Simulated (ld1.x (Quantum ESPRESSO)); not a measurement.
# Scattering properties, TM potential for californium (Cf)

```json
{
 "Element": "Cf (Z = 98)",
 "Generator": "ld1.x (Quantum ESPRESSO) 7.5",
 "Type": "norm-conserving Troullier–Martins (Kleinman–Bylander form)",
 "Functional": "PW91",
 "Relativity": "scalar-relativistic",
 "Frozen core": "[Xe] 4f14 5d10",
 "Valence charge": "20",
 "Reference configuration": "5f9 6s2 6p6 6d0 7s0 7p0 (charge +3)",
 "Partial waves": "6p (bound): rc 2.00 bohr; 6d (bound, empty): rc 2.85 bohr; 5f (bound): rc 1.25 bohr; 6s (bound): rc 2.05 bohr",
 "Local potential": "the s channel",
 "Core correction": "none"
}
```

The phase is arctan(r·u′/u) with u = r·R(r), unwrapped; energies in Ry, scanned from -8 to 5 Ry. A pole is an energy at which the radial function vanishes at the test radius. The pseudo phase is shifted by a multiple of π to meet the all-electron one at the reference energy, and phase errors are pseudo minus all-electron; the curves can meet again beyond the range given. Levels narrower than the energy grid can be missing from the lists of poles.

Problem. For each channel, where are the poles, and over which energies does the pseudopotential scatter like the atom?

Solution.

```tsv
channel	radius (bohr)	reference energy (Ry)	poles, all-electron	poles, pseudo	unbroken range about the reference energy with phases within 0.05 rad	phase error 1 Ry above the reference energy (rad)
s	3.11	-6.24	-6.21, -0.13	-6.21, -1.12, 3.75	below -3.0	-0.001
p	3.11	-3.79	-3.69, 1.63	-3.69, 1.08	below -1.5	-0.003
d	3.11	-1.73	-1.16, 4.19	-1.16, 3.53	below 0.4	-0.004
f	3.11	-2.42	-2.39, 1.70	-2.39, 1.52	below -0.6	-0.006
```

Phases in the d channel:

```csv
E (Ry),all-electron,pseudo
-8.00,1.443,1.443
-7.76,1.440,1.440
-7.52,1.437,1.437
-7.28,1.435,1.434
-7.04,1.431,1.431
-6.80,1.428,1.428
-6.56,1.425,1.424
-6.32,1.421,1.421
-6.08,1.416,1.416
-5.84,1.412,1.412
-5.60,1.407,1.407
-5.36,1.401,1.401
-5.12,1.395,1.395
-4.88,1.388,1.388
-4.64,1.380,1.380
-4.40,1.371,1.371
-4.16,1.361,1.360
-3.92,1.348,1.348
-3.68,1.333,1.332
-3.44,1.313,1.313
-3.20,1.288,1.288
-2.96,1.253,1.252
-2.72,1.200,1.199
-2.48,1.109,1.107
-2.24,0.909,0.907
-2.00,0.267,0.265
-1.76,-0.935,-0.935
-1.52,-1.366,-1.366
-1.28,-1.522,-1.523
-1.04,-1.607,-1.609
-0.80,-1.666,-1.669
-0.56,-1.715,-1.720
-0.32,-1.763,-1.771
-0.08,-1.816,-1.830
0.16,-1.883,-1.906
0.40,-1.976,-2.022
0.64,-2.126,-2.227
0.88,-2.405,-2.656
1.12,-2.958,-3.419
1.36,-3.664,-4.008
1.60,-4.093,-4.284
1.84,-4.307,-4.426
2.08,-4.426,-4.510
2.32,-4.501,-4.567
2.56,-4.553,-4.609
2.80,-4.591,-4.641
3.04,-4.621,-4.668
3.28,-4.646,-4.691
3.52,-4.666,-4.711
3.76,-4.684,-4.731
4.00,-4.700,-4.749
4.24,-4.715,-4.769
4.48,-4.730,-4.789
4.72,-4.743,-4.812
4.96,-4.757,-4.838
```

Cost: the run behind this took 4.4 s of wall time on one thread (processor not recorded).
